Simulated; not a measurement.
A set of 12 reactions (substitution), with CCSD(T)/CBS values in kJ/mol:

| reaction | ΔE |
| --- | --- |
| `BCN(B)C` + `[SiH3]CS` → `BCSC[SiH3]` + `BNC` | -26.8 |
| `COCCCF` + HI → `COCI` + `CCF` | -3.9 |
| `CNCSC` + `[OH][Sn]([OH])([F])[Cl]` → `C[O][Sn]([OH])([F])[Cl]` + `CSCN` | 24.3 |
| `CCCCSC` + H–F → `CCCCF` + CH₃SH | 43.3 |
| `[CH3][Ge]([OH])([OH])[F]` + `CC(N)=S` → `CNC(C)=S` + `[OH][GeH]([OH])[F]` | 78.7 |
| `CC[Si](N)(O)Br` + CH₃SH → `CCSC` + `N[SiH](O)Br` | 43.0 |
| `CC(N)([SiH3])S` + `[NH]1[AlH][SiH2]1` → `C[N]1[AlH][SiH2]1` + `NC([SiH3])S` | 48.6 |
| `C#CC(=C)O` + H–F → `C=C(O)F` + `C#C` | 50.7 |
| `C[SiH2][AsH]O` + `[NH2][Al]([F])[SH]` → `C[S][Al]([NH2])[F]` + `O[AsH][SiH3]` | 67.2 |
| `CCBNC` + `[OH][In]([F])[F]` → `CC[O][In]([F])[F]` + `BNC` | 78.1 |
| `B[SiH](F)OC` + `[NH2][Ga]([NH2])[OH]` → `C[O][Ga]([NH2])[NH2]` + `B[SiH](O)F` | 8.5 |
| `CC(I)CF` + `CC(O)F` → `CC(F)OCF` + `CCI` | 14.6 |

Program: an electronic-structure code. Geometries: PBE0-D4/def2-TZVP. ΔE: electronic, gas phase. CCSD(T)/CBS adds triple-zeta CCSD(T) − MP2 to the extrapolated MP2 energy (def2 sets, frozen cores). This one scheme is used for every species. DFT in def2-TZVPP. B3LYP here is the variant with VWN-RPA as its local correlation; programs differ in this. Elements past krypton have def2 core potentials. For As, Br, Ga, Ge, I, In, Sn outer-core shells are correlated without core-valence functions, which leaves a few kJ/mol of doubt a bond. Scalar relativity is left out up to krypton. Each species was taken in one conformer, which may not be the lowest.

(1) Give the mean, mean absolute and largest difference (level minus CCSD(T)/CBS, kJ/mol) for: r2SCAN-D4, ωB97M-V, PBE, r2SCAN, B3LYP, MP2/def2-TZVPP, SCS-MP2/def2-TZVPP, CCSD/def2-TZVPP, CCSD(T)/def2-TZVPP, HF/def2-QZVPP, MP2/def2-QZVPP, SCS-MP2/def2-QZVPP, MP2/CBS(def2), CCSD/CBS(def2). (Best estimate.)

The largest T1 diagnostic in the set is 0.018, for `[OH][In]([F])[F]` (customary mark 0.02).

CCSD(T)/CBS is a level of theory with its own doubt, and the functionals carry their triple-zeta basis error, so these figures describe this set and don't rank the functionals.

Answers

(1) Computed: 
| level | mean | mean absolute | largest |
| --- | --- | --- | --- |
| r2SCAN-D4 | -3.6 | 4.0 | -13.9 |
| ωB97M-V | -2.2 | 4.3 | -17.3 |
| PBE | -6.1 | 6.1 | -17.4 |
| r2SCAN | -4.3 | 4.3 | -16.9 |
| B3LYP | -8.0 | 8.0 | -29.5 |
| MP2/def2-TZVPP | 2.7 | 2.8 | 8.0 |
| SCS-MP2/def2-TZVPP | -1.1 | 1.9 | -4.9 |
| CCSD/def2-TZVPP | -0.9 | 4.2 | -11.6 |
| CCSD(T)/def2-TZVPP | -0.6 | 2.9 | 6.7 |
| HF/def2-QZVPP | -9.4 | 12.0 | -40.3 |
| MP2/def2-QZVPP | 3.0 | 4.0 | 11.8 |
| SCS-MP2/def2-QZVPP | -0.7 | 1.3 | -2.8 |
| MP2/CBS(def2) | 3.3 | 5.2 | 14.4 |
| CCSD/CBS(def2) | -0.3 | 1.7 | -5.2 |

Wall-clock times of runs on species here (2 to 18 atoms): PBE0-D4/def2-TZVPP single point (45 runs), 0.15 to 12 s each on 2 to 8 threads, plus one NVIDIA H100 GPU for 3 of the runs; B97M-V/def2-TZVPP single point (33 runs), 0.45 to 24 s each on 2 to 8 threads, plus one NVIDIA H100 GPU for one of the runs; CCSD(T)/def2-QZVPP single point (4 runs), 0.75 to 14 s each on 2 to 4 threads; MP2/def2-QZVPP single point (41 runs), 4.6 to 75 s each on 2 to 8 threads, plus one NVIDIA H100 GPU for 3 of the runs; PBE0-D4/def2-TZVP relaxation (45 runs), 0.76 s to 9 min each on 2 to 8 threads, plus one NVIDIA H100 GPU for 3 of the runs; PBE0-D4/def2-TZVP vibrational analysis (32 runs), 1.2 s to 8.5 min each on 2 to 8 threads. They ran on various AMD EPYC, Arm Neoverse and Intel Xeon processors (where recorded). Some hosts and some GPUs were shared with other jobs. The program was a development build.
